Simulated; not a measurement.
Results of a calculation; reference values are marked as such.
Kinetic energies: the exact non-interacting value of the Kohn-Sham orbitals and orbital-free approximations, as 100 (|E| - |E exact|)/|E exact|, negative where the magnitude is too small. Species: Hg [Hg]; Am [Rn] 5f7 7s2; Cm3+ [Rn] 5f7. Level of theory: non-relativistic Kohn-Sham, exchange-only B88, spin-polarised, spherical densities, point nucleus (a radial shooting solver on a logarithmic mesh with Libxc functionals). Every spin shell is full or empty, so the densities are truly spherical. Functionals are evaluated on that one density, not self-consistently.

| functional | Hg | Am | Cm3+ |
|---|---|---|---|
| exact (hartree) | 18409.2 | 27696.1 | 28391.7 |
| Thomas-Fermi | -4.62 | -4.35 | -4.34 |
| APBEK | +0.04 | +0.06 | +0.06 |
| Perdew 92 | -0.68 | -0.63 | -0.63 |
| Thakkar | -0.78 | -0.81 | -0.81 |
| Pearson | -0.84 | -0.77 | -0.77 |
| LKT | +15.90 | +14.93 | +14.87 |
| PG1 | +12.40 | +11.62 | +11.58 |
| Ernzerhof | -0.48 | -0.45 | -0.45 |

Cost: 3 timed runs behind this needed 0.3 to 0.33 s of wall time each, on one thread (processor not recorded).
